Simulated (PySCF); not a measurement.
All numbers come from PySCF, PBE0, basis Lr Stuttgart RSC 1997 with ECP60, O def2-SVP, F def2-SVP (scalar-relativistic core potentials, no spin–orbit coupling, density fitting). Open shells, if any, are unrestricted.

Task: What shape and geometry does isolated singlet LrOF take (every ligand bound to Lr)?

Result: Formally Lr is in oxidation state +3, d0. The polar-tensor charge on Lr, 1.62, is far below the formal one. The lowest minimum found is a singlet of Cs symmetry with Lr–F 2.001 Å, Lr–O 1.843 Å; F–Lr–O 106.3°. Its harmonic wavenumbers are 208 (a'), 569 (a'), 820 (a') cm⁻¹ and its dipole moment is 7.62 D.

This need not be the most stable arrangement of these atoms. Spin–orbit coupling, left out here, can matter for elements this heavy.

Run time: the PySCF run behind this (3 atoms in its input) took 1.7 min of wall time on 4 threads (processor not recorded).
